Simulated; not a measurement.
Results of a calculation; reference values are marked as such.
Ho+, 66 electrons, occupied as [Xe] 4f11 7p1 (not the ground configuration). Code: a radial shooting solver on a logarithmic mesh with Libxc functionals. Model: scalar-relativistic Kohn-Sham, SCAN, spin-polarised, spherical densities, finite nucleus; open shells are filled with parallel spins first (spin-orbit coupling, left out, can overturn this in heavy ions); meta-GGA in the generalised Kohn-Sham scheme; Fermi nuclear charge, rms radius 5.2022 fm.

Normalised radial functions P(r) = r R(r), r in bohr:

r         5p down
0.003358   0.0084
0.0047     0.0147
0.006576   0.0255
0.009203   0.0433
0.01288    0.0710
0.01802    0.1109
0.02522    0.1602
0.03529    0.2048
0.04898    0.2121
0.06854    0.1367
0.09592   -0.0450
0.1342    -0.2544
0.1878    -0.2876
0.2628     0.0044
0.3678     0.3985
0.5146     0.3845
0.7144    -0.1559
0.9997    -0.7636
1.399     -0.9238
1.958     -0.6409
2.739     -0.2694
3.833     -0.0624
5.364     -0.0067
7.506     -0.0002
10.42     0.0000
14.58     0.0000
20.4      0.0000
28.55     0.0000

5p down: eigenvalue -36.784 eV, 3 radial nodes at r = 0.0894, 0.262, 0.662 bohr, <r> = 1.51 bohr, 90 % of the charge inside 2.23 bohr.

Timing: the calculation behind this took 0.29 s of wall time on one thread (processor not recorded).
